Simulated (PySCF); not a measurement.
Isomers of C8H10FP, mass 156.050 u with the commonest isotopes. Method used: PBE0/pcSseg-1 in PySCF (dipole) on a GFN2-xTB geometry, gas phase. One conformer each, none proved a minimum here; rigid rotors.

Question: Order these by rotational constant C, smallest first.
A. `[CH3:1][CH2:2][PH:3][c:4]1[cH:5][cH:6][cH:7][c:8]([F:9])[cH:10]1` with C1–C2–P3–C4 -52°, C2–P3–C4–C5 -72°
B. `[CH3:1][P:2]([CH3:3])[c:4]1[cH:5][cH:6][cH:7][cH:8][c:9]1[F:10]` with C1–P2–C4–C5 15°
C. `[CH:1]#[C:2][CH2:3][P:4]1[CH2:5][CH2:6][C:7]([F:8])=[C:9]1[CH3:10]` with C2–C3–P4–C5 49°
D. `[CH3:1][CH:2]([CH3:3])[c:4]1[cH:5][cH:6][cH:7][c:8]([F:9])[p:10]1` with C1–C2–C4–C5 -118°
E. `[CH2:1]=[P@:2]1([C:3]#[C:4][CH3:5])[CH2:6][CH:7]=[C:8]([F:9])[CH2:10]1` with C1–P2–C6–C7 -112°, P2–C6–C7–C8 -20°, C7–C8–C10–P2 20°, C1–P2–C10–C8 94°

Answer: E (560.8 MHz), A (632.6 MHz), D (662.0 MHz), B (682.4 MHz), C (981.0 MHz).

Question: Order these by out-of-plane moment Σ m c² = (Ia + Ib − Ic)/2, smallest first.
A. `[CH3:1][CH:2]([CH3:3])[c:4]1[cH:5][cH:6][cH:7][c:8]([F:9])[p:10]1` with C1–C2–C4–C5 -118°
B. `[CH3:1][P:2]([CH3:3])[c:4]1[cH:5][cH:6][cH:7][cH:8][c:9]1[F:10]` with C1–P2–C4–C5 15°
C. `[CH2:1]=[P@:2]1([C:3]#[C:4][CH3:5])[CH2:6][CH:7]=[C:8]([F:9])[CH2:10]1` with C1–P2–C6–C7 -112°, P2–C6–C7–C8 -20°, C7–C8–C10–P2 20°, C1–P2–C10–C8 94°
D. `[CH3:1][CH2:2][PH:3][c:4]1[cH:5][cH:6][cH:7][c:8]([F:9])[cH:10]1` with C1–C2–P3–C4 -52°, C2–P3–C4–C5 -72°
E. `[CH:1]#[C:2][CH2:3][P:4]1[CH2:5][CH2:6][C:7]([F:8])=[C:9]1[CH3:10]` with C2–C3–P4–C5 49°
F. `[CH3:1][P:2]([CH3:3])[c:4]1[cH:5][cH:6][c:7]([F:8])[cH:9][cH:10]1` with C1–P2–C4–C5 -130°

Answer: B (34.30 u·Å²), A (53.67 u·Å²), F (65.70 u·Å²), C (79.93 u·Å²), D (96.83 u·Å²), E (170.79 u·Å²).

Question: Order these by radius of gyration √(Σ m r²/M), smallest first.
A. `[CH3:1][P:2]([CH3:3])[c:4]1[cH:5][cH:6][cH:7][cH:8][c:9]1[F:10]` with C1–P2–C4–C5 15°
B. `[CH2:1]=[P@:2]1([C:3]#[C:4][CH3:5])[CH2:6][CH:7]=[C:8]([F:9])[CH2:10]1` with C1–P2–C6–C7 -112°, P2–C6–C7–C8 -20°, C7–C8–C10–P2 20°, C1–P2–C10–C8 94°
C. `[CH:1]#[C:2][CH2:3][P:4]1[CH2:5][CH2:6][C:7]([F:8])=[C:9]1[CH3:10]` with C2–C3–P4–C5 49°
D. `[CH3:1][CH:2]([CH3:3])[c:4]1[cH:5][cH:6][cH:7][c:8]([F:9])[p:10]1` with C1–C2–C4–C5 -118°
E. `[CH3:1][CH2:2][PH:3][c:4]1[cH:5][cH:6][cH:7][c:8]([F:9])[cH:10]1` with C1–C2–P3–C4 -52°, C2–P3–C4–C5 -72°

Answer: C (2.097 Å), A (2.228 Å), D (2.288 Å), E (2.396 Å), B (2.507 Å).

| SMILES | point group | Ia (u·Å²) | Ib (u·Å²) | Ic (u·Å²) | κ | μa (D) | μb (D) | μc (D) |
| --- | --- | --- | --- | --- | --- | --- | --- | --- |
| CCPc1cccc(F)c1 | C1 | 254.37 | 738.15 | 798.86 | -0.92 | 0.96 | 0.77 | 1.37 |
| CC(C)c1cccc(F)p1 | – | 244.09 | 626.69 | 763.45 | -0.79 | 1.43 | 2.44 | 0.02 |
| C=[P@]1(C#CC)CC=C(F)C1 | C1 | 247.97 | 813.05 | 901.16 | -0.92 | 2.18 | 2.40 | 0.89 |
| C#CCP1CCC(F)=C1C | C1 | 369.22 | 487.53 | 515.17 | -0.71 | 0.80 | 0.27 | 0.68 |
| CP(C)c1ccc(F)cc1 | Cs | 177.27 | 851.77 | 897.64 | -0.97 | 1.17 | 1.01 | 0.00 |
| CP(C)c1ccccc1F | C1 | 265.51 | 543.71 | 740.63 | -0.60 | 0.51 | 1.69 | 1.27 |

Run times: 6 timed runs behind this (PBE0/pcSseg-1 NMR shielding; inputs of 20 atoms) needed 38 s to 3.2 min of wall time each (median 49 s), on one thread of Arm Neoverse V1 or Arm Neoverse V2 (where recorded). Some hosts were shared with other jobs, which can slow a run.
